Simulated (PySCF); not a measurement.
Simulated absorption spectrum

Species: C₇H₇NOS.
SMILES: `OCc1csc2cc[nH]c12`

Computed, not measured: TDDFT wB97X-D/def2-SVPD, vertical, gas phase, core orbitals frozen in the response in PySCF 2.14.0, density-fitted response routines. Isolated species at its PBE0-D3(BJ)/def2-SVP geometry (one conformer only). Torsions of this conformer, `[OH:1][CH2:2][c:3]1[cH:4][s:5][c:6]2[cH:7][cH:8][nH:9][c:10]12`: O1–C2–C3–C4 -144°, H–O1–C2–C3 60°.

Computed states:

```csv
state,E (eV),f
S1,5.15,0.243
S2,5.38,0.118
S3,5.70,0.0039
S4,5.84,0.011
S5,5.92,0.0096
S6,6.35,0.0051
```

Each state is given a Gaussian of 0.5 eV full width at half maximum, with ε(max) = 2.175×10⁸ f / Δν̃ (Δν̃ the width in cm⁻¹). The cross-section is σ = 3.8235×10⁻²¹ ε cm², given in Mb (10⁻¹⁸ cm²). The width is an assumption, not a result. The curve ends short of the highest state used, and states not computed would add to its high-energy end.

(1) What does the envelope look like, and where are its maxima?

(2) On this curve, what absorbance would a 10⁻⁴ mol/L sample give at 248 nm over a 1 cm path?

(3) Coming from long wavelengths, where does ε first pass 100 L mol⁻¹ cm⁻¹?

Answers

(1) 
| λ (nm) | σ (Mb) |
| --- | --- |
| 215.7 | 10.42 |
| 218.0 | 13.92 |
| 220.3 | 18.86 |
| 222.5 | 24.97 |
| 224.8 | 32.58 |
| 227.1 | 40.92 |
| 229.4 | 49.23 |
| 231.7 | 56.65 |
| 233.9 | 62.12 |
| 236.2 | 65.51 |
| 238.5 | 66.13 |
| 240.8 | 63.95 |
| 243.0 | 59.54 |
| 245.3 | 53.07 |
| 247.6 | 45.44 |
| 249.9 | 37.42 |
| 252.2 | 29.67 |
| 254.4 | 22.97 |
| 256.7 | 16.99 |
| 259.0 | 12.15 |
| 261.3 | 8.42 |
| 263.6 | 5.66 |
| 265.8 | 3.76 |
| 268.1 | 2.39 |
| 270.4 | 1.48 |
| 272.7 | 0.89 |
| 274.9 | 0.54 |
| 277.2 | 0.31 |
| 279.5 | 0.18 |
| 281.8 | 0.10 |

Maxima: 238 nm (5.21 eV), ε about 17000, made up of S1 (72%) and S2 (27%) (ε in L mol⁻¹ cm⁻¹; maxima over ε = 5, shares over 10%).

(2) 248 nm is 4.999 eV, where ε is about 12000 L mol⁻¹ cm⁻¹, so A = ε c l ≈ 1.2 (Beer–Lambert, with the gas-phase spectrum and the assumed width).

(3) At about 276 nm (4.49 eV), 0.66 eV below S1.

Cost: the TDDFT wB97X-D/def2-SVPD run behind this (17 atoms in its input) took 3.5 min of wall time on one thread (processor not recorded).
